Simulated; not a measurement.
A made-up structure of CHBCl$_{2}$, singlet:

```xyz
5
angstrom
B 0.5997 0.4591 0.1684
C -0.2741 -0.2086 -0.0767
Cl -1.8305 0.5690 0.0443
Cl 0.1686 -1.8406 -0.5110
H 1.3364 1.0212 0.3750
```

It is relaxed with PBE-D4/def2-SVP and then PBE0-D4/def2-TZVP. Atoms count as bonded within 1.22 times the sum of their covalent radii (H–H: 0.88 Å). The end point is not checked to be a true minimum.

(1) Does its bonding change? (Judge from chemistry; the calculation decides.)

## Answers

(1) Computed: No: no bond forms or breaks.

Where it ends: The first stage lowers the energy by 4.42 eV in 7 steps. It ends as CHBCl₂ ([BH][C]([Cl])[Cl]):
B1  (0.740, 0.566, 0.208)
C2  (-0.338, -0.258, -0.095)
Cl3  (-1.952, 0.331, -0.030)
Cl4  (-0.100, -1.900, -0.545)
H5  (1.650, 1.261, 0.462)
(Å)

Labels in which every atom is bracketed show which atoms are joined, not bond orders.

For scale, one of the runs: PBE0-D4/def2-TZVP relaxation, 142 basis functions, launched by `dft run in.yaml --threads 2 --pin off --events-out ev --progress --plain --max-ram 4352MiB`. The run took about 18 s on 2 CPU threads of an Arm Neoverse V2 (shared host).
